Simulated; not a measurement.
The numbers below are computed, except where a source is named.
Task: The seaborgium ion Sg2+, 104 electrons, occupied as [Rn] 5f14 6d3 7p1 (not the ground configuration). Level of theory: scalar-relativistic Kohn-Sham, BLYP, spin-unpolarised, spherical densities, finite nucleus; Fermi nuclear charge, rms radius 5.97 fm (estimated from 0.836 A^(1/3) + 0.57 fm) (a radial shooting solver on a logarithmic mesh with Libxc functionals). Some entries of the table are withheld. Estimate them.

orbital  occ.  eigenvalue (hartree)  <r^2> (bohr^2)  r(max) (bohr)
1s          2             -6090.565       0.0001702       0.006076
2s          2                   (1)        0.002492        0.03813
2p          6             -941.7069        0.002455        0.03432
3s          2             -318.9355         0.01609         0.1094
3p          6             -247.2682         0.01853         0.1161
3d         10             -198.4556             (2)        0.09576
4s          2             -88.49492         0.07228         0.2424
4p          6             -65.24116         0.08873         0.2667
4d         10             -46.64171         0.09569         0.2692
4f         14             -28.58106         0.08819         0.2282
5s          2             -22.00478          0.2860         0.4874
5p          6             -14.40119          0.3766         0.5515
5d         10              -7.83026          0.4963         0.6103
6s          2              -4.05743           1.300         0.9975
6p          6              -2.20308           2.075            (3)
5f         14              -1.81947          0.8779            (4)
6d          3              -0.79213           4.760          1.672
7p          1                   (5)             (6)          3.168

Result: 
(1) 2s eigenvalue (hartree): -1207.857
(2) 3d <r^2> (bohr^2): 0.01569
(3) 6p r(max) (bohr): 1.216
(4) 5f r(max) (bohr): 0.7032
(5) 7p eigenvalue (hartree): -0.51897
(6) 7p <r^2> (bohr^2): 13.91

The run behind this took 0.14 s of wall time on one thread (processor not recorded).
